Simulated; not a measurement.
A set of 12 reactions (ligand exchange), with CCSD(T)/CBS values in kJ/mol:

```csv
reaction,ΔE
`O=C=NB(F)Cl` + `O[SiH3]` → `FB(Cl)O[SiH3]` + `N=C=O`,-34.2
`[SiH3]O[SiH2][SiH3]` + `B[SiH2]N` → `B[SiH2]N[SiH3]` + `O[SiH2][SiH3]`,50.6
`O=C[CH2][ZnH]` + `O[SiH3]` → `[SiH3][O][ZnH]` + `CC=O`,-77.4
`O[SiH](O)N[SiH](Cl)Cl` + `O[Si](O)(F)F` → `O[SiH](O)O[Si](O)(F)F` + `N[SiH](Cl)Cl`,-63.0
`O[Si@H](Cl)C[Si@@H](O)F` + `C[SeH]` → `C[Se][SiH](O)F` + `C[SiH](O)Cl`,-44.6
`S[SiH2]BCl` + `OCS` → `OCS[SiH2]S` + `BCl`,-93.5
`[NH2][GeH2][NH][SiH](N)F` + `OBF` → `[NH2][GeH2][O]BF` + `N[SiH](N)F`,-15.5
`C=N[SiH2][SiH2]O` + H₂S → `O[SiH2][SiH2]S` + `C=N`,-25.7
`O[SiH2]F` + `[AlH2][SH]` → `F[SiH2][S][AlH2]` + H₂O,37.8
`[F][Ge][SH]` + `CC(C)(C)O` → `CC(C)(C)[O][Ge][F]` + H₂S,-6.1
`C=N[SiH2]O[SiH3]` + H₂S → `[SiH3]O[SiH2]S` + `C=N`,-17.0
`C[SiH](Cl)[GeH3]` + `CC(=O)O` → `CC(=O)[O][GeH3]` + `C[SiH2]Cl`,-17.6
```

Calculated with an electronic-structure code (gas phase, PBE0-D4/def2-TZVP geometries, no zero-point term in ΔE). CCSD(T)/CBS adds triple-zeta CCSD(T) − MP2 to the extrapolated MP2 energy (def2 sets, frozen cores). This one scheme is used for every species. Functionals use def2-TZVPP. For Ge, Se outer-core shells are correlated without core-valence functions, which leaves a few kJ/mol of doubt a bond. Scalar relativity is left out up to krypton. Each species was taken in one conformer, which may not be the lowest.

Give the mean, mean absolute and largest difference (level minus CCSD(T)/CBS, kJ/mol) for: r2SCAN-D4, ωB97X-V, ωB97M-V, B2PLYP, r2SCAN, PBE0, MP2/def2-TZVPP, SCS-MP2/def2-TZVPP, CCSD/def2-TZVPP, CCSD(T)/def2-TZVPP, HF/def2-QZVPP, MP2/def2-QZVPP, HF/CBS(def2), MP2/CBS(def2). (Best estimate.)

The calculation gave: 
```
             level  mean  mean absolute  largest
         r2SCAN-D4   1.0            2.5      6.5
           ωB97X-V   0.3            2.1      4.4
           ωB97M-V   0.9            2.0      5.0
            B2PLYP   0.5            3.6     10.7
            r2SCAN   1.0            3.0      8.7
              PBE0   2.5            6.1     17.2
    MP2/def2-TZVPP  -0.5            3.2     -8.1
SCS-MP2/def2-TZVPP  -0.7            4.2    -13.3
   CCSD/def2-TZVPP   1.0            3.6      9.4
CCSD(T)/def2-TZVPP   0.7            2.4      5.9
     HF/def2-QZVPP  -0.8           12.5     23.9
    MP2/def2-QZVPP  -1.0            2.6     -9.4
      HF/CBS(def2)  -0.9           12.6     24.0
     MP2/CBS(def2)  -1.1            2.8    -10.6
```

The largest T1 diagnostic in the set is 0.018, for `N=C=O` (customary mark 0.02).

CCSD(T)/CBS is a level of theory with its own doubt, and the functionals carry their triple-zeta basis error, so these figures describe this set and don't rank the functionals.

Wall-clock times of runs on species here (3 to 16 atoms): PBE0-D4/def2-TZVPP single point (44 runs), 0.2 to 6.5 s each on 2 to 4 threads, plus one NVIDIA H100 GPU for 5 of the runs; wB97X-V/def2-TZVPP single point (44 runs), 0.45 to 15 s each on 2 to 4 threads, plus one NVIDIA H100 GPU for 5 of the runs; CCSD(T)/def2-QZVPP single point (9 runs), 1.4 s to 1.9 min each on 2 to 4 threads, plus one NVIDIA H100 GPU for one of the runs; PBE0-D4/def2-TZVP vibrational analysis (36 runs), 0.8 s to 3.7 min each on 2 to 4 threads, plus one NVIDIA H100 GPU for one of the runs. They ran on various AMD EPYC, Arm Neoverse and Intel Xeon processors (where recorded). Some hosts and some GPUs were shared with other jobs. The program was a development build.
